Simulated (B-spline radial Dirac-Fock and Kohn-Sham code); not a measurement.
## How the binding energies of Pu⁶⁴⁺ add up

System: Pu⁶⁴⁺, [Ar] 3d10 4s2; nuclear rms radius 5.8948 fm (A = 244).

Method: Dirac-Fock (average of configuration) total-energy differences with a finite nucleus, the Breit interaction including its frequency dependence, and self-energy and vacuum-polarisation corrections. Computed with a B-spline atomic structure program. Electron correlation is not included. Energies are counted from the vacuum level.

All terms are in eV, carry their sign (relaxation lowers the binding energy) and add up to the binding energy; ⟨r⟩ is the mean radius of the orbital in the initial state.

```csv
subshell,−ε (Koopmans),relaxation,Gaunt,retardation,QED,binding energy,⟨r⟩ (bohr)
1s,126787.7,-60.53,-569.71,54.15,-276.94,125934.7,0.013
2s,27304.8,-21.77,-71.74,5.72,-46.76,27170.3,0.055
2p1/2,26481.9,-26.92,-119.65,11.14,-4.27,26342.2,0.044
2p3/2,22193.9,-21.37,-75.58,18.07,-6.34,22108.7,0.054
3s,9793.3,-3.73,-16.58,1.53,-11.49,9763.0,0.140
3p1/2,9427.7,-4.65,-26.58,2.22,-1.47,9397.2,0.131
3p3/2,8378.6,-3.40,-16.78,4.16,-1.89,8360.7,0.148
3d3/2,7835.3,-4.99,-12.76,1.38,0.66,7819.6,0.127
3d5/2,7623.3,-4.42,-9.41,1.51,0.15,7611.1,0.132
4s,4816.2,-0.35,-5.97,0.68,-3.95,4806.6,0.277
```

For the deepest level, K (1s), the Breit terms make up -0.409 % of the binding energy, QED -0.220 % and orbital relaxation -0.048 %.

Spin-orbit splittings: 2p 4233.5 eV, 3p 1036.5 eV, 3d 208.5 eV.

Going to the tabulated ground configuration of the next ion removes an electron from N1 (4s), computed at 4806.6 eV. NIST lists 4807 ± 24 eV as the ionisation energy of this species (theoretical), +0.36 eV from the computed value, within the stated uncertainty.
